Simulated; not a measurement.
Correlation energies from several functionals, in hartree. Species: Lr93+ [Ne]; K [Ar] 4s1; Eu [Xe] 4f7 6s2; Te4+ [Kr] 4d10 5s2. Method: non-relativistic Kohn-Sham, exchange-only LDA, spin-polarised, spherical densities, point nucleus; computed with a radial shooting solver on a logarithmic mesh with Libxc functionals. Every spin shell is full or empty, so the densities are truly spherical. Functionals are evaluated on that one density, not self-consistently.

| functional | Lr93+ | K | Eu | Te4+ |
|---|---|---|---|---|
| PW92 | -1.5298 | -1.4867 | -6.1702 | -4.7769 |
| VWN5 | -1.5328 | -1.4936 | -6.1964 | -4.7978 |
| PBEsol | -0.54554 | -0.84717 | -3.9669 | -2.9910 |
| LYP | -0.50464 | -0.78070 | -3.2441 | -2.5128 |
| PW91 | -0.59282 | -0.79700 | -3.7918 | -2.8625 |
| OP (B88) | -0.52723 | -0.75162 | -3.1533 | -2.4455 |
| TPSS | -0.45642 | -0.73126 | -3.5206 | -2.6457 |
| revTPSS | -0.46133 | -0.74869 | -3.5596 | -2.6745 |
| SCAN | -0.44616 | -0.72150 | -3.5675 | -2.6398 |
| Tao-Mo | -0.41791 | -0.67292 | -3.4217 | -2.5576 |

Time and hardware: 4 timed runs behind this needed 0.12 to 0.37 s of wall time each, on one thread (processor not recorded).
